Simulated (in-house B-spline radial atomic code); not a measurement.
Checks on a self-consistent run for Pa⁵⁺, [Kr] 4d10 4f14 5s2 (5p1/2)2 (5p3/2)3 5d10 5f1 6s2 6p6. Computed with a radial B-spline atomic code at the basis-set limit: Dirac-Hartree-Fock, average of the jj configuration, Fermi nucleus of rms radius 5.69952 fm.

```json
{"orbital": "1s1/2", "q": "2", "ε (Eh)": "-4170.19648", "<1/r>": "120.093", "<r²>": "0.000270168", "small-component weight": "0.12408"}
{"orbital": "2s1/2", "q": "2", "ε (Eh)": "-784.39542", "<1/r>": "30.3017", "<r²>": "0.00398495", "small-component weight": "0.0292"}
{"orbital": "2p1/2", "q": "2", "ε (Eh)": "-755.16925", "<1/r>": "30.2159", "<r²>": "0.00275901", "small-component weight": "0.029305"}
{"orbital": "2p3/2", "q": "4", "ε (Eh)": "-621.77048", "<1/r>": "22.4894", "<r²>": "0.00392243", "small-component weight": "0.024902"}
{"orbital": "3s1/2", "q": "2", "ε (Eh)": "-202.06168", "<1/r>": "11.0508", "<r²>": "0.0257256", "small-component weight": "0.010024"}
{"orbital": "3p1/2", "q": "2", "ε (Eh)": "-188.82288", "<1/r>": "10.9466", "<r²>": "0.0231866", "small-component weight": "0.0099668"}
{"orbital": "3p3/2", "q": "4", "ε (Eh)": "-157.84546", "<1/r>": "8.91399", "<r²>": "0.0292944", "small-component weight": "0.0086896"}
{"orbital": "3d3/2", "q": "4", "ε (Eh)": "-136.91316", "<1/r>": "8.79741", "<r²>": "0.0220798", "small-component weight": "0.0085457"}
{"orbital": "3d5/2", "q": "6", "ε (Eh)": "-130.64030", "<1/r>": "8.38156", "<r²>": "0.0237094", "small-component weight": "0.0082203"}
{"orbital": "4s1/2", "q": "2", "ε (Eh)": "-54.48424", "<1/r>": "4.72045", "<r²>": "0.119646", "small-component weight": "0.0035951"}
{"orbital": "4p1/2", "q": "2", "ε (Eh)": "-48.50659", "<1/r>": "4.61014", "<r²>": "0.119674", "small-component weight": "0.0034969"}
{"orbital": "4p3/2", "q": "4", "ε (Eh)": "-40.35539", "<1/r>": "3.9307", "<r²>": "0.146714", "small-component weight": "0.0030344"}
{"orbital": "4d3/2", "q": "4", "ε (Eh)": "-30.77333", "<1/r>": "3.74775", "<r²>": "0.146478", "small-component weight": "0.0028224"}
{"orbital": "4d5/2", "q": "6", "ε (Eh)": "-29.25510", "<1/r>": "3.60313", "<r²>": "0.155091", "small-component weight": "0.0027033"}
{"orbital": "4f5/2", "q": "6", "ε (Eh)": "-16.61434", "<1/r>": "3.31904", "<r²>": "0.150482", "small-component weight": "0.0023406"}
{"orbital": "4f7/2", "q": "8", "ε (Eh)": "-16.22609", "<1/r>": "3.26519", "<r²>": "0.154736", "small-component weight": "0.0022921"}
{"orbital": "5s1/2", "q": "2", "ε (Eh)": "-14.15090", "<1/r>": "2.07305", "<r²>": "0.520473", "small-component weight": "0.0011198"}
{"orbital": "5p1/2", "q": "2", "ε (Eh)": "-11.81293", "<1/r>": "1.96402", "<r²>": "0.567129", "small-component weight": "0.0010317"}
{"orbital": "5p3/2", "q": "3", "ε (Eh)": "-9.91333", "<1/r>": "1.71458", "<r²>": "0.700831", "small-component weight": "0.00087538"}
{"orbital": "5d3/2", "q": "4", "ε (Eh)": "-6.22926", "<1/r>": "1.50792", "<r²>": "0.871535", "small-component weight": "0.00070285"}
{"orbital": "5d5/2", "q": "6", "ε (Eh)": "-5.88979", "<1/r>": "1.45163", "<r²>": "0.92747", "small-component weight": "0.00066315"}
{"orbital": "5f5/2", "q": "0.42857", "ε (Eh)": "-2.29648", "<1/r>": "1.0264", "<r²>": "1.84017", "small-component weight": "0.00035459"}
{"orbital": "5f7/2", "q": "0.57143", "ε (Eh)": "-2.25502", "<1/r>": "1.00635", "<r²>": "1.90751", "small-component weight": "0.00034226"}
{"orbital": "6s1/2", "q": "2", "ε (Eh)": "-3.95039", "<1/r>": "0.906131", "<r²>": "2.37931", "small-component weight": "0.00029273"}
{"orbital": "6p1/2", "q": "2", "ε (Eh)": "-3.12022", "<1/r>": "0.831606", "<r²>": "2.79744", "small-component weight": "0.00025463"}
{"orbital": "6p3/2", "q": "4", "ε (Eh)": "-2.71435", "<1/r>": "0.74771", "<r²>": "3.40529", "small-component weight": "0.00022235"}
```

Electron-electron repulsion V_ee = 9547.0663 hartree.

Q: What total energy follows from the eigenvalues?

A: The eigenvalues count the repulsion twice, so E = Σqε - V_ee = -17715.966 - 9547.066 = -27263.033 hartree; the run printed -27263.033.

Q: Does the Dirac virial theorem hold?

A: For a point nucleus E = -2c²Σq·w, with w the small-component weight. Here Σq·w = 0.72529 and c = 137.0360, so the ratio E/(-2c²Σq·w) is 1.000840; the finite nucleus accounts for the departure from 1.

Q: What diamagnetic shielding (Lamb formula) and susceptibility (Langevin formula) do the radii give?

A: σ = (α²/3)Σq<1/r> = 768.779/(3·137.036²) = 13646 ppm, and χ = -0.79199×10⁻⁶·Σq<r²> = -35.15×10⁻⁶ cm³/mol with Σq<r²> = 44.38 bohr². Both are non-relativistic formulas without the paramagnetism of open shells; for so heavy an element the full relativistic shielding is larger by tens of per cent and can be twice as large.

Time and hardware: the calculation behind this took 1.6 s (wall time) on one thread (processor not recorded).
